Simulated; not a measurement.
Geometry (Å), basis def2-TZVP:
```xyz
3

C      0.00000     0.00000    -1.28727
C      0.00000     0.00000     0.00000
C      0.00000     0.00000     1.28727
```

Output of a run of the program:

```
WARN dft: RAYON_NUM_THREADS=1 ignored (pool sized by the plan → 1); use --threads N
Functional definition: r2SCAN
integrals: 0.02 GiB planned
540 factors; their error is unknown
mean field: 0.19 GiB planned
mean field evaluation 1: about -3098.9641 eV, gradient 3.9e1 eV
mean field evaluation 2: about -3096.7130 eV, gradient 4.7e1 eV
mean field evaluation 4: about -3102.3215 eV, gradient 8.5e-1 eV
mean field evaluation 8: about -3102.3165 eV, gradient 5.3e-3 eV
mean field -3102.31653640 eV, -114.0080298872 hartree, gradient 3.1e-5 eV, S^2 0.000000; 0 other end points of the search recorded, 0 dependent functions left out
the calculation of the forces begins
reference -3102.31654477 eV, -114.0080301946 hartree; 9, 9 occupied and 84, 84 virtual orbitals, 540 factors
relax step   1: F+E_penalty+E_count = -3102.31653640 eV  Δ(F+E_penalty+E_count) = +0.000e0 eV  max|allowed force component| = 3.552e-1 eV/Å  Δτ_max = 0.0000 Å  (27 SCF iters, accepted)
these checks for a lower state are left out or cut short: starts, cluster_reference, orbital_swaps, neighbouring_geometries, increment
integrals: 0.02 GiB planned
540 factors; their error is unknown
mean field: 0.19 GiB planned
mean field evaluation 16: about -3102.3245 eV, gradient 7.3e-1 eV
mean field -3102.31832546 eV, -114.0080956339 hartree, gradient 5.7e-6 eV, S^2 0.000000; 0 other end points of the search recorded, 0 dependent functions left out
the calculation of the forces begins
reference -3102.31833384 eV, -114.0080959415 hartree; 9, 9 occupied and 84, 84 virtual orbitals, 540 factors
relax step   2: F+E_penalty+E_count = -3102.31832546 eV  Δ(F+E_penalty+E_count) = -1.789e-3 eV  max|allowed force component| = 7.374e-2 eV/Å  Δτ_max = 0.0042 Å  (32 SCF iters, accepted)
these checks for a lower state are left out or cut short: starts, cluster_reference, orbital_swaps, neighbouring_geometries, increment
integrals: 0.02 GiB planned
540 factors; their error is unknown
mean field: 0.19 GiB planned
mean field -3102.31840742 eV, -114.0080986457 hartree, gradient 2.4e-5 eV, S^2 0.000000; 0 other end points of the search recorded, 0 dependent functions left out
the calculation of the forces begins
reference -3102.31841579 eV, -114.0080989533 hartree; 9, 9 occupied and 84, 84 virtual orbitals, 540 factors
relax step   3: F+E_penalty+E_count = -3102.31840742 eV  Δ(F+E_penalty+E_count) = -8.195e-5 eV  max|allowed force component| = 7.366e-4 eV/Å  Δτ_max = 0.0011 Å  (33 SCF iters, accepted)
integrals: 0.02 GiB planned
540 factors; their error is unknown
mean field: 0.19 GiB planned
mean field evaluation 32: about -3102.3250 eV, gradient 4.2e-1 eV
mean field -3102.31840742 eV, -114.0080986457 hartree, gradient 2.5e-5 eV, S^2 0.000000; 1 other end points of the search recorded, 0 dependent functions left out
the calculation of the forces begins
reference -3102.31841579 eV, -114.0080989533 hartree; 9, 9 occupied and 84, 84 virtual orbitals, 540 factors
Total energy: -3102.31841579 eV, -114.0080989533 hartree
Atom 0 at    -0.000000     0.000000    -1.292555 Å, force    -0.000000    -0.000000    -0.000737 eV/Å
Atom 1 at     0.000000    -0.000000    -0.000000 Å, force     0.000000     0.000000    -0.000000 eV/Å
Atom 2 at    -0.000000    -0.000000     1.292555 Å, force    -0.000000    -0.000000     0.000737 eV/Å
Dipole moment:    -0.000000    -0.000000    -0.000000 e Å
```

Question: Write an input that produces this run.

Answer: This is not unique; one that fits is 
Input:
```yaml
crystal:
  periodic: [false, false, false]
  atoms:
    - {symbol: C, position_ang: [-0.00000000, -0.00000000, -1.28727137]}
    - {symbol: C, position_ang: [0.00000000, 0.00000000, 0.00000000]}
    - {symbol: C, position_ang: [0.00000000, 0.00000000, 1.28727137]}
basis:
  gaussian:
    orbitals: def2-TZVP
hamiltonian:
  xc: {name: r2SCAN}
relax: {f_tol: 0.003, max_steps: 100}
```
